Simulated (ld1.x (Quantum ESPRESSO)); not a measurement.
Which change was made? (At, ultrasoft)

ld1.x (Quantum ESPRESSO) 7.5 input, shortened:

```
&input
   title='At', zed=85., rel=1, dft='PW91', iswitch=3,
   config='[Xe] 4f14 5d10 6s1.75 6p5.25'
 /
 &inputp
   pseudotype=3, tm=.true., lloc=-1, rcloc=1.65,
   nlcc=.true., rcore=1.40,
   which_augfun='PSQ', rmatch_augfun_nc=.true.
 /
6
6S  1  0   1.75   0.00  1.30  1.70  0.0
6S  1  0   0.00   0.15  1.30  1.70  0.0
6P  2  1   5.25   0.00  2.05  2.25  0.0
6P  2  1   0.00   3.90  2.05  2.25  0.0
5D  3  2  10.00   0.00  1.60  2.05  0.0
5D  3  2   0.00   1.80  1.60  2.05  0.0
 &test
   configts(1)='5d10 6s1.75 6p5.25'
 /
```

Cutoffs, loose and tight: the cutoffs (Ry, on a coarse ladder) from which the occupation-weighted sum of valence levels, in a spherical-Bessel basis at the reference potential, stays within 10 and 1 mRy of its value at 400 Ry. They do not see the model core or the augmentation charge, which bear on the density cutoff. Test errors are all-electron minus pseudo excitation energies from the reference, over the configurations 5d10 6s2 6p5; 5d10 6s2 6p4; 5d10 6s2 6p3; 5d9 6s2 6p6; 5d10 6s2 6p1; 5d10 6s2 6p5.3; 5d10 6s2 6p2; variants that change the core or the reference have their own tests.

The base gives: outcome: generated; cutoff, loose: 35 Ry; cutoff, tight: 55 Ry; bound ghosts: s; largest test error (meV): -64.

(1) After one change the result is: outcome: generated; cutoff, loose: 55 Ry; cutoff, tight: 100 Ry; bound ghosts: s; largest test error (meV): -214. Which change was it?
A. waves 5d (bound): rcut 1.54, rcutus 1.64 bohr; 5d channel at 1.8 Ry: rcut 1.54, rcutus 1.64 bohr
B. waves 6p (bound): rcut 2.05, rcutus 3.00 bohr; 6p channel at 3.9 Ry: rcut 2.05, rcutus 3.00 bohr
C. local potential all-electron potential smoothed inside 2.44 bohr (lloc = -1)

Answers

(1) A. The others give: local potential all-electron potential smoothed inside 2.44 bohr (lloc = -1) → outcome: generated; cutoff, loose: 30 Ry; cutoff, tight: 55 Ry; bound ghosts: s; largest test error (meV): -98 | waves 6p (bound): rcut 2.05, rcutus 3.00 bohr; 6p channel at 3.9 Ry: rcut 2.05, rcutus 3.00 bohr → outcome: generated; cutoff, loose: 35 Ry; cutoff, tight: 55 Ry; bound ghosts: s; largest test error (meV): -248.

Cost: 4 timed runs behind this took 2.4 to 3.5 s of wall time each, on one thread (processor not recorded).
